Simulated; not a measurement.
A set of 12 reactions (redistribution), with CCSD(T)/CBS values in kJ/mol:

```json
{"reaction": "`[NH2][K]` + `[OH][Ga]([F])[O][SiH3]` → `[OH][K]` + `[NH2][Ga]([F])[O][SiH3]`", "ΔE": "-79.6"}
{"reaction": "`[CH3][Ge]([OH])([OH])[Cl]` + `NB(F)Br` → `[CH3][Ge]([OH])([OH])[F]` + `NB(Cl)Br`", "ΔE": "53.3"}
{"reaction": "`C#[C][Sn]([F])([F])[F]` + `NBF` → `[NH2][Sn]([F])([F])[F]` + `C#CBF`", "ΔE": "91.2"}
{"reaction": "`Cl[SiH2]C1BN1` + `[AlH2][SiH3]` → `[AlH2][SiH2]Cl` + `[SiH3]C1BN1`", "ΔE": "13.8"}
{"reaction": "`OC[SiH](O)[SiH3]` + `F[SiH2]SS` → `OC[SiH](O)S` + `F[SiH2]S[SiH3]`", "ΔE": "-187.6"}
{"reaction": "`C[N](C)[Sn]([Cl])([N](C)C)[N](C)C` + `[F][InH][Cl]` → `C[N](C)[SnH]([N](C)C)[N](C)C` + `[F][In]([Cl])[Cl]`", "ΔE": "16.0"}
{"reaction": "`[OH][GeH2][SiH2][SiH3]` + `CO[SiH](Cl)Cl` → `[SiH3]O[SiH](Cl)Cl` + `C[SiH2][GeH2][OH]`", "ΔE": "-187.7"}
{"reaction": "`CC[TeH]` + `[SiH3]B[SiH2][SiH3]` → `CC[Te][SiH3]` + `B[SiH2][SiH3]`", "ΔE": "-67.6"}
{"reaction": "`O[SiH2]N[SiH2][SiH3]` + `[AlH2][BH]Cl` → `[SiH3][SiH2]BCl` + `O[SiH2][NH][AlH2]`", "ΔE": "-74.5"}
{"reaction": "`O[SiH]1C=C1` + `C[SiH2][SiH](C)Cl` → `C[SiH]1C=C1` + `C[SiH2][SiH](O)Cl`", "ΔE": "7.8"}
{"reaction": "`[OH][Ti]([F])([Cl])[Cl]` + `C[O][GeH2][SeH]` → `[OH][Ti]([F])([Cl])[SeH]` + `C[O][GeH2][Cl]`", "ΔE": "36.7"}
{"reaction": "`N[AsH]S` + `[SiH3][Al]([Cl])[Cl]` → `N[AsH][SiH3]` + `[SH][Al]([Cl])[Cl]`", "ΔE": "-94.1"}
```

Gas-phase electronic energies from the program, PBE0-D4/def2-TZVP geometries. CBS: MP2 limit from def2 TZ/QZ plus the TZ coupled-cluster correction, frozen cores. This one scheme is used for every species. DFT in def2-TZVPP. B3LYP here is the variant with VWN-RPA as its local correlation; programs differ in this. def2 core potentials past Kr. For As, Br, Ga, Ge, In, K, Se, Sn, Te, Ti outer-core shells are correlated without core-valence functions, which leaves a few kJ/mol of doubt a bond. Scalar relativity is left out up to krypton. Each species was taken in one conformer, which may not be the lowest.

(1) Give the mean, mean absolute and largest difference (level minus CCSD(T)/CBS, kJ/mol) for: r2SCAN-D4, PBE0-D4, B3LYP-D4, ωB97X-V, B2PLYP, PBE0, B3LYP, HF/def2-TZVPP, MP2/def2-TZVPP, SCS-MP2/def2-TZVPP, CCSD(T)/def2-TZVPP, HF/CBS(def2), MP2/CBS(def2), CCSD/CBS(def2). (Best estimate.)

The largest T1 diagnostic in the set is 0.024, for `[OH][Ti]([F])([Cl])[Cl]` (customary mark 0.02).

CCSD(T)/CBS is a level of theory with its own doubt, and the functionals carry their triple-zeta basis error, so these figures describe this set and don't rank the functionals.

Answers

(1) Computed: 
```json
{"level": "r2SCAN-D4", "mean": "2.0", "mean absolute": "4.1", "largest": "8.7"}
{"level": "PBE0-D4", "mean": "4.7", "mean absolute": "5.0", "largest": "19.4"}
{"level": "B3LYP-D4", "mean": "3.1", "mean absolute": "4.3", "largest": "9.2"}
{"level": "ωB97X-V", "mean": "2.7", "mean absolute": "2.7", "largest": "8.8"}
{"level": "B2PLYP", "mean": "0.2", "mean absolute": "2.3", "largest": "6.1"}
{"level": "PBE0", "mean": "4.3", "mean absolute": "5.7", "largest": "19.1"}
{"level": "B3LYP", "mean": "2.5", "mean absolute": "5.3", "largest": "12.1"}
{"level": "HF/def2-TZVPP", "mean": "-0.6", "mean absolute": "6.5", "largest": "-13.8"}
{"level": "MP2/def2-TZVPP", "mean": "-2.9", "mean absolute": "5.0", "largest": "-13.6"}
{"level": "SCS-MP2/def2-TZVPP", "mean": "-1.7", "mean absolute": "3.7", "largest": "-8.6"}
{"level": "CCSD(T)/def2-TZVPP", "mean": "1.8", "mean absolute": "2.7", "largest": "10.5"}
{"level": "HF/CBS(def2)", "mean": "-0.8", "mean absolute": "6.6", "largest": "-16.5"}
{"level": "MP2/CBS(def2)", "mean": "-4.7", "mean absolute": "5.1", "largest": "-13.2"}
{"level": "CCSD/CBS(def2)", "mean": "-0.2", "mean absolute": "1.4", "largest": "-3.5"}
```

Wall times of runs on species here (3 to 29 atoms): PBE0-D4/def2-TZVPP single point (48 runs), 0.45 to 11 s each on 2 to 11 threads, plus one NVIDIA H100 GPU for 4 of the runs; B3LYP-D4/def2-TZVPP single point (48 runs), 0.6 to 18 s each on 2 to 11 threads, plus one NVIDIA H100 GPU for 4 of the runs; r2SCAN-D4/def2-TZVPP single point (48 runs), 0.8 to 13 s each on 2 to 11 threads, plus one NVIDIA H100 GPU for 4 of the runs; PBE0-D4/def2-TZVP relaxation (48 runs), 3 s to 4 min each on 2 to 11 threads, plus one NVIDIA H100 GPU for 6 of the runs; CCSD(T)/def2-TZVPP single point (48 runs), 1.5 s to 7.5 min each on 2 to 11 threads, plus one NVIDIA H100 GPU for 8 of the runs; PBE0-D4/def2-TZVP vibrational analysis (38 runs), 11 s to 8.5 min each on 2 to 4 threads. They ran on various AMD EPYC, Arm Neoverse and Intel Xeon processors (where recorded). Some hosts and some GPUs were shared, and the program was a development build.
